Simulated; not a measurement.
Born–Oppenheimer molecular dynamics of BClFH$_{4}$N (8 atoms, charge 0, multiplicity 1). It starts at the highest image of a converged band, a first-order saddle point between two minima.

Method: RKS B3LYP-D4/def2-SVP.

```yaml
ensemble: NVE (velocity Verlet)
time_step: 0.5 fs
steps_asked: 200
starting_velocities_drawn_for: 300 K
seed: 2440
```

First frame:

```xyz
8
Properties=species:S:1:pos:R:3
B -0.053 -0.422 -0.015
F -0.358 0.315 1.583
H 1.037 -0.019 -0.308
Cl -1.444 0.002 -1.062
N -0.151 -1.752 0.694
H -0.949 -2.335 0.447
H 0.700 -2.307 0.748
H -0.353 -0.761 1.675
```

(1) What does the run give?

(2) What happens to the structure?

(3) How do temperature and energy run in time?

## Answers

(1) The run went to its last step.

```
steps done                                               : 200
time covered                                             : 100 fs
mean temperature over the second half                    : 592 K
spread of the potential energy over the second half      : 7.8 meV per atom
mean potential energy of the second half above the start : -28.4 meV per atom
```

The conserved energy stayed within 0.19 meV per atom of its start (net change -0.12 meV per atom), so the integration is sound. The kinetic energy rose, since the run started high on the potential surface and went downhill. It ends in pieces (BClH3N + FH), so much of that is their flight and rotation, not heat. A run of 0.1 ps of so small a system gives no equilibrium averages. The orbitals stay closed-shell, which can raise the energy where a bond breaks towards radicals; this wasn't checked here.

(2) Between its relaxed ends the band would form F2–H8 and break B1–F2, N5–H8. These pairs go: F2–H8 1.08 → 0.94 Å, B1–F2 1.79 → 3.79 Å, N5–H8 1.41 → 2.92 Å. In the last frame they stand as after the step (other bonds may differ from the relaxed reactants and products). It ends as BClH3N + FH. Pairs count as bonded within 1.25 times the sum of covalent radii (0.12 Å more for H–H). Another seed would give other details.

(3) 
| time (fs) | T (K) | potential energy less start (eV) | conserved less start (meV/atom) |
| --- | --- | --- | --- |
| 0 | 300 | 0.000 | 0.00 |
| 5 | 164 | 0.106 | 0.03 |
| 10 | 71 | 0.178 | 0.07 |
| 15 | 174 | 0.098 | 0.03 |
| 20 | 256 | 0.034 | 0.03 |
| 25 | 325 | -0.019 | 0.05 |
| 30 | 405 | -0.081 | 0.04 |
| 35 | 467 | -0.129 | 0.06 |
| 40 | 526 | -0.176 | -0.10 |
| 45 | 649 | -0.272 | -0.12 |
| 50 | 726 | -0.331 | -0.02 |
| 55 | 660 | -0.278 | 0.06 |
| 60 | 622 | -0.249 | 0.11 |
| 65 | 627 | -0.253 | 0.05 |
| 70 | 635 | -0.260 | -0.04 |
| 75 | 706 | -0.316 | -0.14 |
| 80 | 543 | -0.189 | -0.07 |
| 85 | 478 | -0.137 | 0.11 |
| 90 | 486 | -0.143 | 0.09 |
| 95 | 513 | -0.166 | -0.04 |
| 100 | 531 | -0.180 | -0.12 |

Run time: 7.8 min on 1 thread of Arm Neoverse V2 (shared host), peak memory 0.15 GiB.
